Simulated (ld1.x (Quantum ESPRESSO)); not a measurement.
**oxygen (O): PAW pseudisation with LDA (PZ), scalar-relativistic reference atom.**

* Element: O
* Generator: ld1.x (Quantum ESPRESSO) 7.5
* Type: PAW
* Functional: LDA (PZ)
* Relativity: scalar-relativistic
* Frozen core: [He]
* Valence charge: 6
* Reference configuration: 2s2 2p4
* Partial waves: 2s (bound): rcut 0.85, rcutus 1.05 bohr; 2s channel at -1 Ry: rcut 0.85, rcutus 1.05 bohr; 2p (bound): rcut 1.65, rcutus 2.05 bohr; 2p channel at -0.3 Ry: rcut 1.65, rcutus 2.05 bohr
* Local potential: all-electron potential smoothed inside 1.40 bohr (lloc = -1)
* Core correction: Bessel-smoothed model core, default radius (core density twice the valence density)
* Augmentation charge: BESSEL, radius 0.65 bohr

What the tests gave:

* Cutoffs needed: 21 Ry and 40 Ry (the cutoffs (Ry, on a coarse ladder) from which the occupation-weighted sum of valence levels, in a spherical-Bessel basis at the reference potential, stays within 10 and 1 mRy of its value at 400 Ry)
* Ghost test: no extra level below or beside the all-electron valence levels (s, p, d, f tested) (spherical-Bessel basis up to 400 Ry, 20 bohr box)
* Configuration tests: test run stopped at test 4 of 9 (negative rho)
* Lowest eigenvalue of the overlap operator: 0.54 (s channel)

Generation and tests took about 0.79 s on one core of a shared server CPU.
